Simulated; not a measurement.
Neutral roentgenium, configuration [Rn] 5f14 6d10 6f1 (a chosen configuration; the ground configuration is not known). Calculated with a radial shooting solver on a logarithmic mesh with Libxc functionals: non-relativistic Kohn-Sham, PBEsol, spin-polarised, spherical densities, point nucleus; open shells are filled with parallel spins first (spin-orbit coupling, left out, can overturn this in heavy ions); relativity is left out, which matters for an element this heavy.

Unscreened Slater integrals over Kohn-Sham orbitals (cm^-1). They are taken over the spin-up orbitals. Empty in this configuration: 7s.

\begin{tabular}{lr}
integral & value \\ \hline
F0(6f,6f) & 11771 \\
F2(6f,6f) & 7054.8 \\
F4(6f,6f) & 4874.9 \\
F6(6f,6f) & 3671.9 \\
F0(6f,6d) & 14165 \\
F2(6f,6d) & 294.55 \\
F4(6f,6d) & 21.499 \\
G1(6f,6d) & 7.7589 \\
G3(6f,6d) & 4.3563 \\
G5(6f,6d) & 2.9612 \\
F0(6f,6p) & 14165 \\
F2(6f,6p) & 158.28 \\
G2(6f,6p) & 1.0625 \\
G4(6f,6p) & 0.70305 \\
F0(6f,6s) & 14165 \\
G3(6f,6s) & 0.51471 \\
F0(6f,7s) & 14161 \\
G3(6f,7s) & 53.214 \\
F0(6d,6d) & 113730 \\
F2(6d,6d) & 59955 \\
F4(6d,6d) & 39980 \\
F0(6d,6p) & 128480 \\
F2(6d,6p) & 65280 \\
G1(6d,6p) & 78564 \\
G3(6d,6p) & 49139 \\
F0(6d,6s) & 131970 \\
G2(6d,6s) & 55892 \\
F0(6d,7s) & 72757 \\
G2(6d,7s) & 13102 \\
F0(6p,6p) & 151850 \\
F2(6p,6p) & 83293 \\
F0(6p,6s) & 158150 \\
G1(6p,6s) & 109980 \\
F0(6p,7s) & 75426 \\
G1(6p,7s) & 4245.0 \\
F0(6s,6s) & 165520 \\
F0(6s,7s) & 75998 \\
G0(6s,7s) & 2626.0 \\
F0(7s,7s) & 60448 \\
\end{tabular}

Derived for the open shells (J is the average intra-shell exchange parameter used in DFT+U). 6f: F4/F2 = 0.691, F6/F2 = 0.520, J = (286 F2 + 195 F4 + 250 F6)/6435 = 603.9 cm^-1.

Time and hardware: the run behind this needed 0.46 s of wall time on one thread (processor not recorded).
